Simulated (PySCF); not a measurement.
Unrelated species, one level of theory. Method: TDDFT PBE0/def2-SVPD, vertical, gas phase, core orbitals frozen in the response in PySCF 2.14.0, density-fitted response routines. Geometries: PBE0-D3(BJ)/def2-SVP; one conformer of each isolated species. Triplets are in the Tamm–Dancoff approximation. Ions are computed without counter-ions or solvent.

Question: Rank by computed HOMO energy, highest first.
A. `N#CC1=CC[C@@H]1OC=O`
B. `C[SiH2]O[SiH2][SiH3]`
C. `C[SiH2][SiH2]O[SiH3]`
D. `CCCC#[O+]`
E. `[SiH3]C[SiH2]O[SiH3]`
F. `FP(F)P`

Answer: F (-7.42 eV), C (-7.65 eV), B (-7.80 eV), A (-8.24 eV), E (-8.55 eV), D (-14.69 eV).

```tsv
SMILES	HOMO (eV)	LUMO (eV)	gap (eV)	α (au)	first f ≥ 0.01 (nm)	S1 mainly
FP(F)P	-7.42	-0.81	6.61	55.3	242	H→L+1 (97%)
C[SiH2][SiH2]O[SiH3]	-7.65	-0.60	7.06	100.3	213	H→L (98%)
C[SiH2]O[SiH2][SiH3]	-7.80	-0.37	7.43	100.2	176	H→L (98%)
N#CC1=CC[C@@H]1OC=O	-8.24	-1.90	6.34	80.8	214	H→L (48%)
[SiH3]C[SiH2]O[SiH3]	-8.55	-0.17	8.38	97.7	160	H→L (69%)
CCCC#[O+]	-14.69	-7.81	6.88	47.3	201	H→L (99%)
```

H and L stand for HOMO and LUMO.

- `FP(F)P`: Löwdin shares by element: HOMO phosphorus 79%, fluorine 16%; LUMO phosphorus 79%, fluorine 14%.
- `C[SiH2][SiH2]O[SiH3]`: Löwdin shares by element: HOMO silicon 51% or more, oxygen 18%, carbon 6% (atoms not listed hold the other 25%); LUMO silicon 50%, oxygen 10% (atoms not listed hold the other 40%).
- `C[SiH2]O[SiH2][SiH3]`: Löwdin shares by element: HOMO silicon 49% or more, oxygen 21%, hydrogen 5% or more (atoms not listed hold the other 24%); LUMO silicon 56%, oxygen 10% (atoms not listed hold the other 34%).
- `N#CC1=CC[C@@H]1OC=O`: Löwdin shares by element: HOMO carbon 56% or more, nitrogen 16% (atoms not listed hold the other 28%); LUMO carbon 68% or more, nitrogen 16% (atoms not listed hold the other 16%).
- `[SiH3]C[SiH2]O[SiH3]`: Löwdin shares by element: HOMO oxygen 30%, silicon 25% or more, hydrogen 13% or more (atoms not listed hold the other 32%); LUMO silicon 41% or more, oxygen 11%, hydrogen 7% or more (atoms not listed hold the other 41%).
- `CCCC#[O+]`: Löwdin shares by element: HOMO carbon 53% or more, hydrogen 26% or more (atoms not listed hold the other 21%); LUMO carbon 60% or more, oxygen 33%.

Timing: 6 timed runs behind this (TDDFT PBE0/def2-SVPD; inputs of 6 to 15 atoms) took 5.8 s to 2.2 min of wall time each (median 51 s), on one thread of various Arm Neoverse processors (where recorded). Some hosts were shared with other jobs.
